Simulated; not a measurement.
Z-matrix (Å, degrees):
```
Ge
N 1 1.851
C 1 2.337 2 38.9
N 1 1.795 2 118.0 3 -117.1
O 1 1.806 2 76.0 3 -6.5
H 1 1.540 2 122.8 3 106.0
H 2 1.010 1 122.6 3 -120.2
H 3 1.099 1 120.1 2 97.0
H 3 1.097 1 130.9 2 -87.6
H 4 1.005 1 120.3 2 -128.0
H 4 1.006 1 120.1 2 22.0
```

Charge 0, multiplicity 1.

(1) List the PBE/def2-TZVPP orbital energies in eV. (An estimate is asked.)

Results:

(1) The calculation gave: Occupied: -10804.88, -1338.13, -1191.58, -1191.55, -1191.52, -509.64, -380.33, -379.99, -270.61, -162.85, -114.36, -114.28, -114.24, -30.26, -30.17, -30.14, -30.12, -30.09, -24.98, -21.09, -20.64, -15.61, -13.25, -12.43, -11.87, -11.10, -10.43, -9.32, -8.39, -7.54, -6.33, -6.19, -5.37. Lowest empty: -0.43, -0.03, 0.53, 0.69, 1.86, 2.00, 2.33, 2.80.
